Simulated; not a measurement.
The multiplicity was assumed; other spin states weren't computed. def2 core potentials replace the inner electrons of Zr.

H40O24Zr4 (charge +8) (charge 8, multiplicity 1)

Computed with PBE0-D3(BJ)/def2-SVP // PBE-D3(BJ)/def2-SVP.

| Item | Value |
|---|---|
| HOMO | -30.89 eV |
| LUMO | -24.08 eV |
| HOMO–LUMO gap | 6.81 eV |
| total energy | -54733.94 eV |

```xyz
68

Zr     1.8968     1.8842    -0.1090
Zr     1.8720    -1.8544    -0.1049
Zr    -1.8358     1.8905     0.1026
Zr    -1.8633    -1.8506     0.1072
O      0.0983     2.3311     1.0771
H      0.2334     2.6708     1.9866
O     -0.0363     1.7371    -1.1395
H     -0.0911     1.3152    -2.0207
O      0.0617    -2.2938     1.0824
H      0.1334    -2.5162     2.0358
O     -0.0616    -1.7745    -1.1348
H     -0.0600    -1.6673    -2.1086
O      1.7994     0.0145     1.0380
H      1.4288     0.0138     1.9436
O      2.2653     0.0169    -1.2130
H      2.5529     0.0969    -2.1467
O     -1.7063     0.0185     1.2365
H     -1.5434     0.0758     2.2008
O     -2.3514     0.0189    -0.9510
H     -2.6277     0.0378    -1.8929
O      2.7046     2.5640     1.9962
H      2.9393     3.4924     2.2443
H      3.1918     2.0207     2.6602
O      2.0195     4.1777    -0.1398
H      1.5953     4.8592     0.4339
H      2.5764     4.7102    -0.7608
O      4.1889     1.9892    -0.2168
H      4.7591     2.5761     0.3398
H      4.8341     1.5275    -0.8034
O      2.4582     2.5641    -2.2928
H      1.8798     3.0171    -2.9515
H      3.3719     2.7766    -2.6069
O      2.6640    -2.4632     2.0237
H      2.8060    -3.4047     2.2896
H      3.1247    -1.9462     2.7261
O      4.1362    -2.1737    -0.2344
H      4.7589    -2.3315     0.5169
H      4.6865    -2.3210    -1.0419
O      2.0624    -4.1599    -0.0977
H      1.3902    -4.8579     0.0799
H      2.9011    -4.6672    -0.2416
O      2.3398    -2.5774    -2.3008
H      2.2656    -3.5365    -2.5267
H      2.7918    -2.1932    -3.0897
O     -2.4285     2.4892     2.3059
H     -1.9974     2.9837     3.0435
H     -3.3731     2.4353     2.5907
O     -4.1368     2.0979     0.2166
H     -4.6318     2.9470     0.3405
H     -4.8464     1.4216     0.1177
O     -2.1364     4.1608     0.1193
H     -2.2345     4.7578     0.9007
H     -2.3343     4.7405    -0.6565
O     -2.5625     2.5642    -2.0298
H     -2.0847     2.9798    -2.7861
H     -3.5172     2.6984    -2.2490
O     -2.4904    -2.4489     2.3039
H     -2.5927    -3.3608     2.6716
H     -2.9493    -1.8896     2.9748
O     -2.0410    -4.1521     0.1425
H     -1.7698    -4.8360     0.8005
H     -2.6247    -4.6518    -0.4803
O     -4.1639    -2.0098     0.2146
H     -4.6295    -2.5476     0.9018
H     -4.8832    -1.7768    -0.4197
O     -2.5896    -2.5972    -2.0122
H     -2.0723    -3.1042    -2.6822
H     -3.5210    -2.7088    -2.3241
```
Charge +8, spin multiplicity 1.
